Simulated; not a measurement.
Basis sets compared for fac-MoCl3(py)3 (C₁₅H₁₅Cl₃MoN₃). Charge 0, multiplicity 4. Geometry PBE-D4/def2-SVP. The program on 4 threads of AMD EPYC 7R13 on a shared host and a share (37 GiB) of an NVIDIA H100 80GB HBM3; times are rough, and most runs start from earlier orbitals.

```xyz
37

C     2.906    1.496   -0.250
C     4.060    1.335    0.520
C     4.078    0.385    1.552
C     2.920   -0.378    1.771
C     1.805   -0.160    0.958
C    -1.596   -1.525   -1.456
C    -1.865   -2.895   -1.509
C    -0.797   -3.802   -1.590
C     0.509   -3.290   -1.635
C     0.704   -1.908   -1.578
C    -2.122    2.428    0.416
C    -3.109    2.602    1.390
C    -3.368    1.573    2.306
C    -2.617    0.391    2.204
C    -1.648    0.291    1.203
Cl   -1.863    1.448   -2.759
Cl    0.511    3.460   -1.101
Cl    1.591    0.823   -3.162
Mo    0.048    1.125   -1.371
N     1.780    0.761   -0.036
N    -0.329   -1.030   -1.467
N    -1.386    1.286    0.320
H     2.844    2.232   -1.064
H     4.939    1.958    0.301
H     4.975    0.239    2.173
H     2.874   -1.141    2.562
H     0.891   -0.754    1.100
H    -2.398   -0.771   -1.440
H    -2.910   -3.238   -1.499
H    -0.979   -4.886   -1.634
H     1.382   -3.952   -1.727
H     1.704   -1.458   -1.658
H    -1.876    3.212   -0.314
H    -3.670    3.548    1.417
H    -4.141    1.685    3.081
H    -2.779   -0.455    2.887
H    -1.069   -0.637    1.086
```

In the def2 sets Mo takes a core potential; there is no spin–orbit coupling. Single mean-field runs in def2-SVP, def2-TZVP are fitted with def2-universal-jkfit. Another isomer (quartet) lies 0.50 eV lower at PBE0-D4/def2-TZVP; other spin states weren't run for this one.

Binding counts from free atoms (C triplet, Cl doublet, Mo septet, N quartet, H doublet) in the same basis, without a counterpoise term.

```tsv
level	functions	energy (Eh)	HOMO (eV)	LUMO (eV)	binding per atom (eV)	wall time
PBE-D4/def2-SVP	412	-2191.5220	-3.96	-3.13	5.06	3.3 s
PBE0-D4/def2-SVP	412	-2191.6472	-5.15	-2.27	4.93	6.5 s
```

Estimate the rows for PBE-D4/def2-TZVP (with forces), PBE0-D4/def2-TZVP.


```json
{"level": "PBE-D4/def2-TZVP (with forces)", "functions": "799", "energy (Eh)": "-2192.8017", "HOMO (eV)": "-4.11", "LUMO (eV)": "-3.25", "binding per atom (eV)": "4.98", "wall time": "9.5 s"}
{"level": "PBE0-D4/def2-TZVP", "functions": "799", "energy (Eh)": "-2192.9141", "HOMO (eV)": "-5.30", "LUMO (eV)": "-2.37", "binding per atom (eV)": "4.85", "wall time": "11 s"}
```
